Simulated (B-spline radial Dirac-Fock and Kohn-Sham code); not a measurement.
## Magnetic form factor of the 4f shell of Fr³⁸⁺

System: Fr³⁸⁺, 1s2 2s2 2p6 3s2 3p6 3d10 4s2 4p6 4d10 4f3.

Method: Dirac-Fock orbitals of the configuration average with a finite nucleus. Computed with an atomic code on a B-spline grid. ⟨j_K⟩ is the integral of the 4f radial density with the spherical Bessel function j_K(4πsr), s = sin θ/λ.

Hund's rules give S = 3/2, L = 6, J = 9/2 for 4f3, so g = 0.727, and the dipole approximation is F = ⟨j0⟩ + C₂⟨j2⟩ with C₂ = (2 − g)/g = 1.750.

```csv
s (Å⁻¹),⟨j0⟩,⟨j2⟩,⟨j4⟩,⟨j6⟩,F (dipole)
0,1.0000,0.0000,0.0000,0.0000,1.0000
0.05,0.9977,0.0009,0.0000,0.0000,0.9993
0.1,0.9907,0.0037,0.0000,0.0000,0.9972
0.15,0.9793,0.0083,0.0000,0.0000,0.9937
0.2,0.9634,0.0145,0.0001,0.0000,0.9888
0.25,0.9434,0.0224,0.0002,0.0000,0.9826
0.3,0.9195,0.0316,0.0004,0.0000,0.9749
0.35,0.8920,0.0422,0.0007,0.0000,0.9658
0.4,0.8612,0.0538,0.0012,0.0000,0.9554
0.45,0.8276,0.0663,0.0019,0.0000,0.9436
0.5,0.7914,0.0795,0.0028,0.0001,0.9305
0.6,0.7133,0.1069,0.0055,0.0002,0.9004
0.7,0.6302,0.1344,0.0095,0.0004,0.8653
0.8,0.5453,0.1603,0.0149,0.0009,0.8257
0.9,0.4616,0.1832,0.0217,0.0016,0.7823
1,0.3817,0.2022,0.0299,0.0027,0.7355
1.1,0.3073,0.2166,0.0391,0.0043,0.6864
1.2,0.2400,0.2261,0.0491,0.0064,0.6356
1.4,0.1292,0.2306,0.0698,0.0123,0.5327
1.6,0.0506,0.2187,0.0890,0.0205,0.4333
```

Radial moments of the shell: ⟨r²⟩ = 0.1262, ⟨r⁴⟩ = 0.02545, ⟨r⁶⟩ = 0.007521 in powers of bohr.
